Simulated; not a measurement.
Am+, configuration [Rn] 5f7 7s1. Method: scalar-relativistic Kohn-Sham, PBE, spin-polarised, spherical densities, finite nucleus; open shells are filled with parallel spins first (spin-orbit coupling, left out, can overturn this in heavy ions); Fermi nuclear charge, rms radius 5.9048 fm; computed with a radial shooting solver on a logarithmic mesh with Libxc functionals.

Local quantities along the radius. ELF = 1/(1 + alpha^2) is the electron localisation function; alpha = (tau - tau_W)/tau_unif compares the Pauli kinetic energy density with that of the uniform gas (summed over spins); -r V(r) is the screened charge that the Kohn-Sham potential of spin up presents (atomic units); r v_xc is r times the local exchange-correlation potential of spin up (hartree bohr). tau is taken from the large components.

r (bohr),ELF,alpha,-r V(r),r v_xc
0.0008551,1.000,0.01913,94.47,-0.1633
0.0009955,1.000,0.02052,94.37,-0.1738
0.001168,1.000,0.02230,94.25,-0.1868
0.001371,0.999,0.02451,94.10,-0.2018
0.001609,0.999,0.02729,93.94,-0.2190
0.001888,0.999,0.03081,93.74,-0.2384
0.002216,0.999,0.03537,93.51,-0.2599
0.0026,0.998,0.04139,93.24,-0.2833
0.003051,0.998,0.04948,92.93,-0.3086
0.003552,0.996,0.05996,92.59,-0.3339
0.004168,0.994,0.07541,92.18,-0.3615
0.004891,0.991,0.09782,91.71,-0.3893
0.00574,0.983,0.1313,91.16,-0.4165
0.006736,0.968,0.1826,90.53,-0.4421
0.007905,0.935,0.2632,89.82,-0.4651
0.009276,0.867,0.3909,89.00,-0.4846
0.01089,0.743,0.5885,88.07,-0.5004
0.01267,0.579,0.8527,87.07,-0.5124
0.01487,0.422,1.171,85.87,-0.5234
0.01745,0.342,1.388,84.52,-0.5383
0.02048,0.354,1.352,83.02,-0.5729
0.02403,0.452,1.102,81.34,-0.6378
0.0282,0.594,0.8269,79.48,-0.7199
0.0331,0.705,0.6465,77.41,-0.7978
0.03884,0.746,0.5839,75.11,-0.8575
0.04522,0.709,0.6410,72.70,-0.8903
0.05306,0.579,0.8531,69.94,-0.8990
0.06227,0.413,1.193,66.93,-0.8938
0.07307,0.351,1.360,63.70,-0.9144
0.08575,0.446,1.115,60.28,-1.013
0.1006,0.614,0.7923,56.67,-1.144
0.1181,0.702,0.6509,52.86,-1.231
0.1386,0.648,0.7373,48.88,-1.241
0.1613,0.455,1.094,44.98,-1.190
0.1893,0.311,1.488,40.80,-1.148
0.2222,0.416,1.185,36.67,-1.275
0.2607,0.633,0.7618,32.59,-1.443
0.306,0.716,0.6295,28.62,-1.522
0.3591,0.641,0.7479,24.89,-1.465
0.4214,0.424,1.165,21.44,-1.318
0.4945,0.302,1.519,18.27,-1.211
0.5756,0.437,1.135,15.61,-1.299
0.6755,0.623,0.7772,13.03,-1.412
0.7927,0.623,0.7772,10.68,-1.436
0.9303,0.510,0.9794,8.628,-1.392
1.092,0.430,1.151,6.911,-1.343
1.281,0.462,1.078,5.526,-1.319
1.503,0.542,0.9199,4.426,-1.286
1.764,0.557,0.8918,3.567,-1.211
2.054,0.474,1.054,2.945,-1.097
2.41,0.317,1.469,2.461,-0.9582
2.828,0.200,2.003,2.124,-0.8353
3.319,0.187,2.087,1.905,-0.7475
3.895,0.278,1.611,1.746,-0.6670
4.571,0.432,1.146,1.594,-0.5603
5.364,0.543,0.9170,1.500,-0.4882
6.295,0.542,0.9201,1.457,-0.4537
7.328,0.409,1.202,1.381,-0.3804
8.6,0.176,2.166,1.255,-0.2545
10.09,0.033,5.403,1.139,-0.1395

On this mesh the ELF has minima near r = 0.017, 0.073, 0.19, 0.49, 1.1, 3.3 bohr, which separate the shells, and maxima near 0.039 (0.75), 0.12 (0.70), 0.31 (0.72), 0.68 (0.62), 1.8 (0.56), 5.4 (0.54).

The calculation behind this took 0.47 s of wall time on one thread (processor not recorded).
